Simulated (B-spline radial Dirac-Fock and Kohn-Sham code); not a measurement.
## Run log: Rf

ΔSCF core binding energies without Breit or QED terms, calculated with a radial finite-basis atomic code. Keys: rel is the Hamiltonian (dirac, or spin-free x2c and nr, where L3 and M5 stand for the whole 2p and 3d shells), method is hf or an exchange,correlation pair (spin-unpolarised, also for the hole states), nuc the nuclear model, radius_factor scales its radius, rmax is the box in bohr, h the logarithmic mesh step, order the B-spline order, points the quadrature points per cell, c_factor scales the speed of light, and damp, ndamp, maxit and tol steer the iteration. The run stops when the commutator error falls below 10·tol·max(1, Z/10), or the numerical noise floor, and the energy has settled to about 1e-8 Ha; the virial ratio is −V/T.

Input (task.json):

```json
{"items": [{"Z": 104, "q": 0, "cfg": [[1, 0, 2], [2, 0, 2], [2, 1, 6], [3, 0, 2], [3, 1, 6], [3, 2, 10], [4, 0, 2], [4, 1, 6], [4, 2, 10], [4, 3, 14], [5, 0, 2], [5, 1, 6], [5, 2, 10], [5, 3, 14], [6, 0, 2], [6, 1, 6], [6, 2, 2], [7, 0, 2]], "A": 267, "rrms": 5.9532, "do": "settings", "holes": ["K", "L3", "M5"],
  "settings": [{"rel": "dirac", "method": "hf", "nuc": "fermi", "radius_factor": 1.0, "rmax": 45.0, "h": 0.3, "order": 8, "points": 10, "c_factor": 5.0, "maxit": 60, "damp": 0.5, "ndamp": 3, "tol": 1e-08}]}]}
```

Command: `python xray2_run.py task.json out`

Ground-state iterations:

```
iter   energy (Ha)        error
   1   -34456.44755153  5.08e+00
   2   -34457.60918415  4.19e-01
   3   -34460.02988834  5.43e-02
   4   -34460.03844803  1.68e-02
   5   -34460.03994690  4.80e-03
   6   -34460.04005822  4.41e-04
   7   -34460.04006948  1.41e-04
   8   -34460.04007042  2.99e-05
   9   -34460.04007046  1.98e-05
  10   -34460.04007049  5.02e-06
  11   -34460.04007049  5.43e-07
```

The ground state converged in 11 iterations, with total energy -34460.04007 Ha, virial ratio 1.99282 and highest orbital energy -5.29 eV. ΔSCF binding energies: K (1s) 131022.9 eV, L3 (2p3/2) 22637.9 eV, M5 (3d5/2) 5181.2 eV.
